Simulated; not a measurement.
Reactions of H$_{4}$P$_{2}$, SMILES `PP`.

Program: an electronic-structure code. Geometries: PBE0-D4/def2-TZVP. ΔE: electronic, gas phase. CCSD(T)/CBS is the MP2 limit (def2-TZVPP, def2-QZVPP) plus CCSD(T) − MP2 in def2-TZVPP, frozen cores. This one scheme is used for every species. Each species was taken in one conformer, which may not be the lowest.

Order these by ΔE at CCSD(T)/CBS, lowest first. (An estimate is asked.)
A. `PP` + `C1N[SiH2]1` → `PN1C[SiH2]1` + PH₃
B. `PP` + `OCS` → `OCSP` + PH₃
C. `PP` + `O[SiH2]O` → `O[SiH2]OP` + PH₃
D. `PP` + `OB(F)F` → `FB(F)OP` + PH₃

B (-4.2 kcal/mol), A (+1.3 kcal/mol), C (+4.0 kcal/mol), D (+7.3 kcal/mol).

Largest T1 diagnostic: 0.014, for `PP`.

Wall times of runs on species here: PBE0-D4/def2-TZVP vibrational analysis (10 runs), 8.5 s to 4.5 min each. They ran on 2 to 4 threads of various Arm Neoverse and Intel Xeon processors (where recorded). Some shared hosts; development build.
